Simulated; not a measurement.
Reactions of CH5B2F (`CBBF`).

Isolated molecules relaxed with PBE0-D4/def2-TZVP; ΔE leaves out vibrations. CCSD(T)/CBS is the MP2 limit (def2-TZVPP, def2-QZVPP) plus CCSD(T) − MP2 in def2-TZVPP, frozen cores. This one scheme is used for every species. def2 core potentials past Kr. For Se, W outer-core shells are correlated without core-valence functions, which leaves a few kJ/mol of doubt a bond. Scalar relativity is left out up to krypton. Each species was taken in one conformer, which may not be the lowest.

**Question.** Order these by ΔE at CCSD(T)/CBS, lowest first. (Estimate.)
A. `CBBF` + `CC(C)CO` → `CBC(C)C` + `OCBF`
B. `CBBF` + `C[SeH]` → `C[Se]BF` + `BC`
C. `CBBF` + `OBO` → `OBOBF` + `BC`
D. `CBBF` + `CCN` → `NBF` + `CBCC`
E. `CBBF` + `CCF` → `CC(F)BF` + `BC`
F. `CBBF` + `BNC` → `BN(C)BC` + `BF`
G. `CBBF` + `[O]=[W](=[S])([Cl])[Cl]` → `FBBCl` + `[CH3][W](=[O])(=[S])[Cl]`
H. `CBBF` + `O[SiH2]F` → `CBO[SiH2]F` + `BF`

**Answer.** D (-56.6 kcal/mol), H (-39.4 kcal/mol), C (-35.7 kcal/mol), F (-29.5 kcal/mol), B (-24.4 kcal/mol), A (-11.7 kcal/mol), E (-4.4 kcal/mol), G (+8.0 kcal/mol).

Largest T1 diagnostic: 0.023, for `[CH3][W](=[O])(=[S])[Cl]`.

Wall times of runs on species here: PBE0-D4/def2-TZVP vibrational analysis (16 runs), 2.1 s to 4.8 min each. They ran on 2 to 4 threads of various AMD EPYC, Arm Neoverse and Intel Xeon processors (where recorded), plus one NVIDIA H100 GPU for one of the runs. Some shared hosts and GPUs; development build.
